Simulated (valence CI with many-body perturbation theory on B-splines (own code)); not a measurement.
Forbidden lines of Lv LXVIII

Calculated by valence CI with perturbative core correlation (CI+MBPT): three valence electrons over a frozen Dirac-Fock core [Kr] 4d10, radial functions for each j: 8 s, 8 p, 9 d, 9 f, 6 g, 3 h, 2 i, with the one-electron correlation potential Σ1, the two-electron term Σ2, the three-electron term Σ3, Breit, model QED; selected CI, second order for the rest, scaled by the run's own slope (own B-spline code, finite nucleus).

The last digits are not significant, and no measured levels were compared; by estimate large intervals hold to a few tenths of a per cent, small ones and those within an open d or f shell to about a per cent. Core correlation moves these levels by up to 13000 cm⁻¹, and in measured spectra 5 to 20 % of such shifts remained as error; rates that hang on mixing are uncertain with them. Only levels of the ground parity were solved; by the run's estimate the other parity begins above the list, which can be wrong where configurations are misplaced. The start configuration was taken from a lighter ion of the sequence.

Lines 1 to 50 of 120 in falling wavelength, among levels below 200.00 eV, chosen from the decays that carry over 1 % of a level's rate. Wavelengths and rates use the calculated energies. Electric multipoles are in the length gauge, E1 and E2 with the static RPA response of the core. S is in atomic units (e²a₀⁴ for E2 and M2, e²a₀⁶ for E3), for M1 in squared Bohr magnetons. Weak lines are less certain than strong ones. Lines between different terms over intervals too small for the method are left out, as are lines whose strength nearly cancels. The highest levels of a list are the least certain.

Levels are named by their leading jj configuration (3d3/2^4 stands for four electrons in 3d with j = 3/2), which in mixed levels can hold well under half, so a name can repeat and another be missing. Letters in brackets count levels of one name in rising energy.

```csv
λ vac (nm),Upper,Lower,Type,A (s⁻¹),S (a.u.)
263.8,(4f5/2^2 4f7/2) J=15/2,(4f5/2^2 4f7/2) J=13/2,M1,3.26e+02,3.55e+00
254.9,(4f5/2^2 4f7/2) J=9/2 [b],(4f5/2^2 4f7/2) J=11/2 [b],M1,3.50e+02,2.15e+00
171.9,(4f5/2^3) J=5/2,(4f5/2^3) J=3/2,M1,3.21e+01,3.63e-02
158.9,(4f5/2^2 4f7/2) J=9/2 [b],(4f5/2^2 4f7/2) J=7/2 [b],M1,2.05e+03,3.05e+00
137.5,(4f5/2^2 4f7/2) J=11/2 [b],(4f5/2^2 4f7/2) J=13/2,M1,6.04e+02,6.98e-01
130.6,(4f5/2^2 4f7/2) J=13/2,(4f5/2^2 4f7/2) J=11/2 [a],M1,4.47e+03,5.17e+00
93.67,(4f5/2^2 4f7/2) J=11/2 [b],(4f5/2^2 4f7/2) J=9/2 [a],M1,1.29e+03,4.73e-01
71.79,(4f5/2^2 4f7/2) J=7/2 [c],(4f5/2^2 4f7/2) J=9/2 [b],M1,4.43e+03,4.86e-01
68.55,(4f5/2^3) J=5/2,(4f5/2^3) J=9/2,E2,4.46e+00,3.62e-03
68.50,(4f5/2^2 4f7/2) J=9/2 [b],(4f5/2^2 4f7/2) J=9/2 [a],M1,2.41e+03,2.88e-01
66.99,(4f5/2^2 4f7/2) J=11/2 [b],(4f5/2^2 4f7/2) J=11/2 [a],M1,1.57e+03,2.09e-01
55.10,(4f5/2^2 4f7/2) J=7/2 [c],(4f5/2^2 4f7/2) J=5/2 [b],M1,2.07e+04,1.03e+00
53.05,(4f5/2^2 4f7/2) J=9/2 [b],(4f5/2^2 4f7/2) J=11/2 [a],M1,6.43e+02,3.56e-02
49.44,(4f5/2^2 4f7/2) J=7/2 [c],(4f5/2^2 4f7/2) J=7/2 [b],M1,3.45e+03,1.24e-01
48.23,(4f5/2 4f7/2^2) J=5/2 [c],(4f5/2 4f7/2^2) J=3/2 [b],M1,3.13e+04,7.81e-01
40.16,(4f5/2^2 4f7/2) J=7/2 [c],(4f5/2^2 4f7/2) J=5/2 [a],M1,9.49e+03,1.82e-01
35.07,(4f5/2 4f7/2^2) J=5/2 [b],(4f5/2^2 4f7/2) J=7/2 [c],M1,3.59e+04,3.45e-01
33.42,(4f5/2 4f7/2^2) J=7/2 [b],(4f5/2^2 4f7/2) J=7/2 [c],M1,2.45e+05,2.71e+00
30.13,(4f7/2^3) J=15/2,(4f5/2 4f7/2^2) J=17/2,M1,4.11e+04,6.67e-01
29.80,(4f5/2 4f7/2^2) J=9/2 [c],(4f5/2^2 4f7/2) J=7/2 [c],M1,6.38e+04,6.25e-01
28.61,(4f5/2^2 4f7/2) J=5/2 [a],(4f5/2^3) J=5/2,M1,1.13e+05,5.90e-01
28.35,(4f5/2^2 4f7/2) J=7/2 [a],(4f5/2^3) J=5/2,M1,4.34e+04,2.93e-01
28.32,(4f5/2^2 4f7/2) J=3/2 [a],(4f5/2^3) J=5/2,M1,7.42e+04,2.50e-01
27.88,(4f5/2 4f7/2^2) J=11/2 [a],(4f5/2^2 4f7/2) J=11/2 [b],M1,8.88e+04,8.56e-01
27.60,(4f5/2 4f7/2^2) J=9/2 [b],(4f5/2^2 4f7/2) J=9/2 [b],M1,3.66e+05,2.85e+00
26.98,(4f5/2 4f7/2^2) J=7/2 [c],(4f5/2^2 4f7/2) J=7/2 [c],M1,3.01e+05,1.75e+00
26.95,(4f5/2 4f7/2^2) J=13/2 [a],(4f5/2^2 4f7/2) J=13/2,M1,2.81e+05,2.86e+00
26.52,(4f5/2 4f7/2^2) J=3/2 [a],(4f5/2^2 4f7/2) J=3/2 [b],M1,4.98e+04,1.38e-01
26.42,(4f5/2 4f7/2^2) J=3/2 [a],(4f5/2^2 4f7/2) J=5/2 [b],M1,1.38e+05,3.77e-01
25.90,(4f5/2 4f7/2^2) J=11/2 [b],(4f5/2^2 4f7/2) J=9/2 [b],M1,2.80e+05,2.16e+00
25.88,(4f5/2 4f7/2^2) J=7/2 [a],(4f5/2^2 4f7/2) J=7/2 [b],M1,1.84e+05,9.48e-01
25.49,(4f5/2 4f7/2^2) J=15/2,(4f5/2^2 4f7/2) J=15/2,M1,6.74e+05,6.62e+00
25.23,(4f5/2^2 4f7/2) J=7/2 [b],(4f5/2^3) J=5/2,M1,1.37e+06,6.52e+00
24.77,(4f5/2 4f7/2^2) J=5/2 [a],(4f5/2^2 4f7/2) J=3/2 [b],M1,1.44e+05,4.87e-01
24.53,(4f5/2^2 4f7/2) J=5/2 [a],(4f5/2^3) J=3/2,M1,1.02e+06,3.33e+00
24.36,(4f7/2^3) J=9/2,(4f5/2 4f7/2^2) J=9/2 [b],M1,1.46e+05,7.82e-01
24.32,(4f7/2^3) J=15/2,(4f5/2 4f7/2^2) J=15/2,M1,8.16e+05,6.96e+00
24.31,(4f5/2^2 4f7/2) J=3/2 [a],(4f5/2^3) J=3/2,M1,9.93e+05,2.12e+00
24.18,(4f5/2 4f7/2^2) J=9/2 [a],(4f5/2^2 4f7/2) J=7/2 [a],M1,5.58e+05,2.93e+00
24.18,(4f7/2^3) J=11/2,(4f5/2 4f7/2^2) J=13/2 [b],M1,1.10e+05,6.91e-01
24.03,(4f7/2^3) J=11/2,(4f5/2 4f7/2^2) J=11/2 [b],M1,6.21e+05,3.84e+00
24.00,(4f5/2^2 4f7/2) J=11/2 [a],(4f5/2^3) J=9/2,M1,1.98e+06,1.22e+01
23.97,(4f5/2^2 4f7/2) J=5/2 [b],(4f5/2^3) J=5/2,M1,7.92e+05,2.43e+00
23.90,(4f5/2^2 4f7/2) J=3/2 [b],(4f5/2^3) J=5/2,M1,4.46e+05,9.03e-01
23.52,(4f5/2 4f7/2^2) J=9/2 [b],(4f5/2^2 4f7/2) J=7/2 [b],M1,1.59e+06,7.69e+00
23.51,(4f5/2 4f7/2^2) J=11/2 [b],(4f5/2^2 4f7/2) J=11/2 [b],M1,7.93e+05,4.59e+00
23.50,(4f5/2 4f7/2^2) J=1/2,(4f5/2^2 4f7/2) J=3/2 [b],M1,1.22e+06,1.17e+00
23.48,(4f5/2 4f7/2^2) J=5/2 [a],(4f5/2^2 4f7/2) J=7/2 [b],M1,2.25e+05,6.49e-01
23.46,(4f5/2 4f7/2^2) J=1/2,(4f5/2^2 4f7/2) J=1/2,M1,1.52e+05,1.45e-01
23.37,(4f5/2 4f7/2^2) J=13/2 [b],(4f5/2^2 4f7/2) J=11/2 [b],M1,3.53e+05,2.34e+00
```

The calculation behind this needed 79 s (wall time) on one thread of Intel Xeon at 2.3 GHz. The host was shared with other jobs.
